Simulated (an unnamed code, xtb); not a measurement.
## Isomers of C4H3ClO3 in order of energy

3 gas-phase structures of C4H3ClO3, from a drawn sample of its isomers (lower ones may exist). Each was relaxed with GFN2-xTB:

A. `O=COC(=O)/C=C/Cl`, a singlet
B. `CC1=C(Cl)OC(=O)O1`, a singlet
C. `O=C1OC/C(=C\Cl)O1`, a singlet

Q: Estimate their order in r2SCAN-D4/def2-SVP//GFN2-xTB energy at these geometries, lowest first.

A: Calculated order at r2SCAN-D4/def2-SVP//GFN2-xTB: B (0.000), C (0.177), A (0.372) eV.

Energies above the lowest of each column, in eV; the last columns are at r2SCAN-D4/def2-SVP geometries:

| structure | GFN2-xTB | HF/STO-3G | r2SCAN-D4/def2-SVP//GFN2-xTB | r2SCAN-D4/def2-SVP | CCSD(T)/def2-SVP + ΔMP2/def2-TZVPP |
| --- | --- | --- | --- | --- | --- |
| B | 0.000 | 0.000 | 0.000 | 0.000 | 0.000 |
| C | 0.314 | 0.151 | 0.177 | 0.175 | 0.094 |
| A | 1.558 | 1.826 | 0.372 | 0.344 | 0.219 |

Every level run on B puts it lowest or level with the lowest. Flexible structures stand in one conformer each, not always the lowest. The ΔMP2 step shifts differences by up to 0.164 eV, which makes them less sure. ΔMP2 is the change of the MP2 energy from the smaller to the larger basis.

Programs: unnamed code, xtb 6.7.1.

Wall times with 11 atoms in the input: unnamed code (15 runs), 0.18 to 39 s each. They ran on 4 threads of Arm Neoverse V1. The times give a sense of scale. The hosts were shared, so the times are rough. The unnamed code was a development build.
